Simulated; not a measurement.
Born–Oppenheimer molecular dynamics of CH₅FGe (8 atoms, charge 0, multiplicity 1). It starts at the highest image of a converged band. Of that band: Neighbouring images differ by up to 1.8 eV, so the band resolves the path poorly. A vibrational analysis at the climbing image gives one clearly imaginary mode, 1027i cm⁻¹: a first-order saddle point.

Level of theory: RKS PBE-D4/def2-SVP.

| Item | Value |
| --- | --- |
| ensemble | NVE (velocity Verlet) |
| time step | 0.5 fs |
| steps asked | 200 |
| starting velocities drawn for | 100 K |
| seed | 2223 |

Frames 2.5 fs apart, positions in Å, forces in eV/Å.

Velocities at 15 fs (Å/ps):

```
Ge -0.14 0.05 0.00
F 0.31 -0.30 0.88
H -1.31 -3.87 -3.03
C -1.30 0.42 -1.40
H 1.41 -4.00 1.05
H 9.29 5.85 5.85
H -2.48 -5.29 1.03
H 13.02 4.39 -4.97
```

```xyz
8
Properties=species:S:1:pos:R:3:forces:R:3 time_fs=15 energy_less_start_eV=0.051 T=35
Ge 0.093 -0.126 -0.368 0.29 -0.44 0.18
F 1.265 0.319 1.318 -0.19 0.00 -0.09
H 1.668 -0.058 0.148 -0.12 -0.18 -0.03
C -0.883 1.521 -0.687 -0.12 0.48 -0.45
H -1.732 1.261 -1.362 0.06 0.21 0.17
H -1.274 1.931 0.263 -0.16 -0.04 0.09
H -0.252 2.307 -1.166 -0.14 -0.27 0.09
H -1.050 -1.165 0.072 0.38 0.24 0.04
8
Properties=species:S:1:pos:R:3:forces:R:3 time_fs=17.5 energy_less_start_eV=0.042 T=46
Ge 0.093 -0.126 -0.368 0.68 -0.02 0.12
F 1.266 0.318 1.320 -0.27 -0.01 -0.07
H 1.661 -0.073 0.139 -0.08 -0.19 -0.13
C -0.887 1.523 -0.691 -0.19 0.19 0.30
H -1.729 1.258 -1.356 -0.21 0.19 0.03
H -1.255 1.942 0.277 -0.11 -0.20 -0.23
H -0.260 2.290 -1.163 0.19 0.15 -0.20
H -1.010 -1.150 0.062 -0.01 -0.11 0.18
8
Properties=species:S:1:pos:R:3:forces:R:3 time_fs=20 energy_less_start_eV=0.041 T=47
Ge 0.093 -0.126 -0.368 0.98 0.40 0.13
F 1.265 0.317 1.322 -0.38 -0.01 -0.07
H 1.651 -0.099 0.122 0.01 -0.19 -0.26
C -0.891 1.526 -0.693 -0.02 0.01 0.38
H -1.738 1.266 -1.347 -0.31 0.15 -0.06
H -1.244 1.943 0.279 -0.12 -0.16 -0.19
H -0.258 2.280 -1.171 0.21 0.25 -0.24
H -0.970 -1.141 0.063 -0.37 -0.45 0.30
8
Properties=species:S:1:pos:R:3:forces:R:3 time_fs=22.5 energy_less_start_eV=0.007 T=91
Ge 0.094 -0.126 -0.367 0.88 0.46 0.41
F 1.264 0.317 1.324 -0.53 -0.02 -0.13
H 1.641 -0.137 0.089 0.10 -0.20 -0.41
C -0.896 1.530 -0.695 0.24 0.06 -0.39
H -1.763 1.283 -1.341 -0.04 0.17 0.06
H -1.239 1.935 0.271 -0.16 0.04 0.17
H -0.245 2.282 -1.192 -0.17 -0.11 0.06
H -0.950 -1.158 0.081 -0.32 -0.40 0.24
8
Properties=species:S:1:pos:R:3:forces:R:3 time_fs=25 energy_less_start_eV=-0.048 T=162
Ge 0.096 -0.125 -0.367 0.53 0.21 0.99
F 1.260 0.316 1.325 -0.74 -0.03 -0.27
H 1.636 -0.186 0.031 0.13 -0.22 -0.61
C -0.899 1.533 -0.698 0.15 0.03 -0.65
H -1.791 1.310 -1.331 0.21 0.11 0.13
H -1.243 1.928 0.272 -0.04 0.09 0.20
H -0.241 2.279 -1.210 -0.31 -0.20 0.22
H -0.947 -1.196 0.112 0.07 -0.01 -0.01
8
Properties=species:S:1:pos:R:3:forces:R:3 time_fs=27.5 energy_less_start_eV=-0.135 T=275
Ge 0.098 -0.124 -0.365 0.41 0.07 1.77
F 1.254 0.315 1.325 -1.04 -0.05 -0.52
H 1.639 -0.250 -0.064 0.05 -0.26 -0.87
C -0.902 1.537 -0.704 -0.15 -0.18 0.00
H -1.808 1.343 -1.315 0.11 -0.04 -0.03
H -1.249 1.926 0.282 0.22 -0.03 -0.14
H -0.253 2.267 -1.216 -0.01 0.17 0.05
H -0.941 -1.236 0.143 0.39 0.33 -0.25
8
Properties=species:S:1:pos:R:3:forces:R:3 time_fs=30 energy_less_start_eV=-0.317 T=510
Ge 0.101 -0.123 -0.362 0.78 0.21 2.58
F 1.245 0.314 1.324 -1.41 -0.09 -0.91
H 1.644 -0.328 -0.210 -0.15 -0.27 -1.13
C -0.905 1.539 -0.710 -0.12 -0.36 0.36
H -1.820 1.373 -1.300 -0.09 -0.19 -0.22
H -1.243 1.923 0.286 0.32 -0.07 -0.20
H -0.267 2.264 -1.220 0.23 0.41 -0.09
H -0.912 -1.257 0.160 0.44 0.38 -0.38
8
Properties=species:S:1:pos:R:3:forces:R:3 time_fs=32.5 energy_less_start_eV=-0.677 T=974
Ge 0.104 -0.122 -0.357 1.67 0.63 3.19
F 1.232 0.312 1.319 -1.81 -0.17 -1.41
H 1.640 -0.422 -0.424 -0.50 -0.20 -1.27
C -0.909 1.540 -0.714 0.28 -0.22 -0.25
H -1.835 1.393 -1.298 0.01 -0.22 -0.16
H -1.218 1.916 0.279 0.19 0.03 0.15
H -0.269 2.283 -1.227 -0.02 0.06 0.10
H -0.859 -1.257 0.154 0.18 0.10 -0.34
8
Properties=species:S:1:pos:R:3:forces:R:3 time_fs=35 energy_less_start_eV=-1.145 T=1576
Ge 0.109 -0.121 -0.349 2.85 1.08 3.15
F 1.212 0.310 1.311 -2.06 -0.30 -1.95
H 1.605 -0.528 -0.713 -1.00 0.05 -0.98
C -0.911 1.540 -0.720 0.48 -0.06 -0.63
H -1.849 1.400 -1.305 0.24 -0.18 0.06
H -1.183 1.911 0.281 0.01 0.08 0.27
H -0.272 2.305 -1.228 -0.22 -0.28 0.21
H -0.796 -1.252 0.129 -0.30 -0.39 -0.12
8
Properties=species:S:1:pos:R:3:forces:R:3 time_fs=37.5 energy_less_start_eV=-1.564 T=2115
Ge 0.116 -0.118 -0.339 3.46 1.04 2.21
F 1.187 0.307 1.296 -1.98 -0.44 -2.33
H 1.511 -0.629 -1.056 -1.42 0.48 -0.07
C -0.912 1.540 -0.729 0.42 -0.14 0.11
H -1.849 1.395 -1.309 0.19 -0.16 0.13
H -1.146 1.909 0.295 -0.10 -0.03 -0.14
H -0.285 2.313 -1.219 -0.01 -0.15 -0.01
H -0.750 -1.270 0.097 -0.55 -0.60 0.10
8
Properties=species:S:1:pos:R:3:forces:R:3 time_fs=40 energy_less_start_eV=-1.765 T=2374
Ge 0.126 -0.115 -0.327 2.78 0.32 0.90
F 1.155 0.303 1.273 -1.63 -0.52 -2.40
H 1.335 -0.703 -1.403 -1.32 0.83 1.03
C -0.910 1.539 -0.736 0.48 -0.36 1.00
H -1.840 1.381 -1.306 -0.09 -0.18 0.02
H -1.115 1.907 0.302 -0.25 -0.05 -0.38
H -0.299 2.314 -1.211 0.30 0.13 -0.31
H -0.735 -1.320 0.070 -0.28 -0.16 0.14
8
Properties=species:S:1:pos:R:3:forces:R:3 time_fs=42.5 energy_less_start_eV=-1.742 T=2345
Ge 0.138 -0.111 -0.314 1.29 -0.51 -0.37
F 1.118 0.297 1.244 -1.06 -0.50 -2.09
H 1.081 -0.728 -1.690 -0.74 0.94 1.78
C -0.905 1.536 -0.740 0.72 -0.30 0.89
H -1.835 1.356 -1.301 -0.11 -0.16 -0.01
H -1.100 1.902 0.289 -0.41 0.14 -0.08
H -0.297 2.319 -1.219 0.17 -0.06 -0.26
H -0.736 -1.379 0.051 0.13 0.46 0.14
```

Of the whole run (100 fs, mean temperature of the second half 1350 K): The conserved energy stayed within 0.16 meV per atom of its start (net change -0.085 meV per atom), so the integration is sound. The kinetic energy rose, since the run started high on the potential surface and went downhill. A run of 0.1 ps of so small a system gives no equilibrium averages. The orbitals stay closed-shell, which can raise the energy where a bond breaks towards radicals; this wasn't checked here.

The run took 3.2 min on 2 threads of Arm Neoverse V2, on a shared host, peak memory 0.12 GiB.
